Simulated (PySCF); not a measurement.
**Working out the ionisation energy of Pd⁺**

Pd⁺ [Kr] 4d9 (2D) → Pd²⁺ [Kr] 4d8 (3F). All numbers are calculated (PySCF 2.14, scalar relativity by spin-free X2C-1e, in x2c-TZVPPall). Frozen: [Ar] 3d10. Energies in hartree (1 hartree = 27.21139 eV):

| part | Pd⁺ (lower) | Pd²⁺ (upper) |
| --- | --- | --- |
| UHF | -5042.511473 | -5041.870867 |
| CCSD correlation | -0.553868 | -0.493080 |
| (T) | -0.014186 | -0.010296 |

Problem. What does Hartree-Fock give?

Solution. (-5041.870867) − (-5042.511473) = 0.640606 hartree = 17.432 eV.

Problem. What do CCSD and CCSD(T) give?

Solution. The CCSD correlation energies differ by 0.060788 hartree = 1.654 eV and the triples by 0.003890 hartree = 0.106 eV, so CCSD gives 19.086 eV and CCSD(T) 19.192 eV.

Reference: 19.43 ± 0.12 eV (semi-empirical (NIST evaluation); NIST Atomic Spectra Database, ionization energies), between the lowest levels; spin-orbit coupling is absent from the calculation.

What remains against the reference includes basis incompleteness, the frozen core and higher excitations.
